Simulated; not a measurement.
Values are calculated unless marked as measured or tabulated.
Q: Th+, configuration [Rn] 7s2 7d1 (not the ground configuration). Level of theory: Dirac Kohn-Sham, RPBE, spin-unpolarised, spherical densities, finite nucleus; open shells fill j = l - 1/2 first; Fermi nuclear charge, rms radius 5.7848 fm (a radial shooting solver on a logarithmic mesh with Libxc functionals). Some entries of the table are withheld. Estimate them.

| orbital | occ. | eigenvalue (hartree) | <r> (bohr) | r(max) (bohr) |
|---|---|---|---|---|
| 1s1/2 | 2 | -4030.654 | 0.01411 | 0.008452 |
| 2s1/2 | 2 | -747.0475 | 0.05847 | 0.05021 |
| 2p1/2 | 2 | -720.4637 | 0.04746 | (1) |
| 2p3/2 | 4 | -594.3285 | 0.05741 | (2) |
| 3s1/2 | 2 | -187.5373 | 0.1521 | (3) |
| 3p1/2 | 2 | -175.3212 | 0.1430 | 0.1312 |
| 3p3/2 | 4 | -146.4322 | 0.1610 | 0.1484 |
| 3d3/2 | 4 | -126.7036 | (4) | 0.1144 |
| 3d5/2 | 6 | -120.7740 | (5) | 0.1190 |
| 4s1/2 | 2 | -47.47697 | 0.3316 | 0.3156 |
| 4p1/2 | 2 | -41.98403 | 0.3303 | 0.3117 |
| 4p3/2 | 4 | -34.53965 | 0.3663 | 0.3455 |
| 4d3/2 | 4 | -25.68462 | 0.3643 | 0.3337 |
| 4d5/2 | 6 | -24.30718 | 0.3752 | 0.3436 |
| 4f5/2 | 6 | -12.69421 | 0.3676 | 0.2942 |
| 4f7/2 | 8 | -12.34304 | 0.3731 | 0.2986 |
| 5s1/2 | 2 | -10.79414 | 0.6984 | 0.6613 |
| 5p1/2 | 2 | -8.69992 | 0.7289 | 0.6822 |
| 5p3/2 | 4 | -6.99604 | 0.8077 | 0.7538 |
| 5d3/2 | 4 | -3.91972 | 0.9132 | 0.8214 |
| 5d5/2 | 6 | -3.66860 | 0.9415 | 0.8453 |
| 6s1/2 | 2 | -2.11152 | 1.529 | 1.414 |
| 6p1/2 | 2 | -1.50056 | 1.698 | 1.542 |
| 6p3/2 | 4 | -1.20219 | 1.902 | 1.719 |
| 7s1/2 | 2 | -0.45995 | 3.546 | 3.243 |
| 7d3/2 | 1 | -0.13399 | 7.133 | 6.583 |
| 7d5/2 | 0 | -0.13027 | 7.307 | 6.752 |

A: 
(1) 2p1/2 r(max) (bohr): 0.03602
(2) 2p3/2 r(max) (bohr): 0.04469
(3) 3s1/2 r(max) (bohr): 0.1415
(4) 3d3/2 <r> (bohr): 0.1390
(5) 3d5/2 <r> (bohr): 0.1443

Time and hardware: the calculation behind this took 0.23 s of wall time on one thread of Intel Xeon Platinum 8488C. The host was shared with other jobs.
